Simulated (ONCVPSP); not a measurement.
## What one change does to a pseudopotential (lawrencium, ONCV)

Lr, optimised norm-conserving Vanderbilt (ONCV), made with ONCVPSP 4.0.1 (revPBE, non-relativistic). Core [Xe] 4f14 5d10, reference 5f14 6s2 6p6 6d0.5 7s1.5 7p1. Waves: 6s+7s: rc 2.55 bohr, ncon 4, nbas 7, qcut 4.8 1/bohr, 3 projectors, debl 2.8 Ha; 6p+7p: rc 2.45 bohr, ncon 5, nbas 8, qcut 4.7 1/bohr, 3 projectors, debl 2.7 Ha; 6d: rc 3.30 bohr, ncon 4, nbas 8, qcut 4.2 1/bohr, 2 projectors, debl 2.6 Ha; 5f: rc 1.10 bohr, ncon 4, nbas 9, qcut 14 1/bohr, 2 projectors, debl 4 Ha. Local part: polynomial inside 1.05 bohr (lpopt 5, dvloc0 0 Ha). Core correction: Teter function, fcfact 3.5, rcfact 1.05.

Change: s: rc 2.2.

Cutoffs: the cutoffs (Ha) at which the residual kinetic energy of the hardest occupied pseudo-wave falls to 1 and 0.1 mHa per electron; they do not see the model core or the augmentation charge, which bear on the density cutoff. Errors are all-electron minus pseudo energies relative to the spin-unpolarised reference configuration.

Q: What does the change do?

A: The potential gets neither clearly harder nor softer (84 Ha and 94 Ha → 84 Ha and 94 Ha); both files keep a bound ghost (d, s); of the 4 tests that both files solve, the error grows in 2 and shrinks in 0 by more than 15 % and 0.3 meV (median size 1.8 → 2.1 meV).

| quantity | base | changed |
| --- | --- | --- |
| cutoff, loose | 84 Ha | 84 Ha |
| cutoff, tight | 94 Ha | 94 Ha |
| loose cutoff by channel | s 7.4 Ha, p 6.1 Ha, d 6.4 Ha, f 84 Ha | s 9.4 Ha, p 6.1 Ha, d 6.4 Ha, f 84 Ha |
| bound ghosts | s, d | s, d |
| GHOST(+) flags under 300 eV | p at 50.5 eV, s at 225.9 eV | p at 50.5 eV |
| error for 5f14 6s2 6p6 6d0 7s2 7p1, meV [ΔE 0.15 eV] | +1.8 | +2.2 |
| error for 5f14 6s2 6p6 6d0 7s2 7p0, meV [ΔE 4.47 eV] | +1.3 | +2.1 |
| error for 5f14 6s2 6p6 6d0 7s1 7p0, meV [ΔE 16.79 eV] | +4.7 | +4.6 |
| error for 5f14 6s2 6p6 6d1 7s1 7p0, meV [ΔE 3.76 eV] | +1.8 | +2.0 |
| p: phases at 2.49 bohr within 0.05 rad from the reference energy up to (Ha; the scan ends near 5) | to the end of the scan | to the end of the scan |
| d: phases at 3.34 bohr within 0.05 rad from the reference energy up to (Ha; the scan ends near 5) | 0.7 | 0.7 |
| f: phases at 1.12 bohr within 0.05 rad from the reference energy up to (Ha; the scan ends near 5) | to the end of the scan | to the end of the scan |
| rms error of d²Exc/dni dnj with the model core, mHa | 2.19 | 1.96 |

 A true bound ghost makes a file unfit for plane-wave use even where its test errors are small: the radial tests pick states by their node count and pass the ghost by.

Of two timed runs behind this, the shorter needed 6.1 s of wall time and the longer 6.4 s, on one thread (processor not recorded).
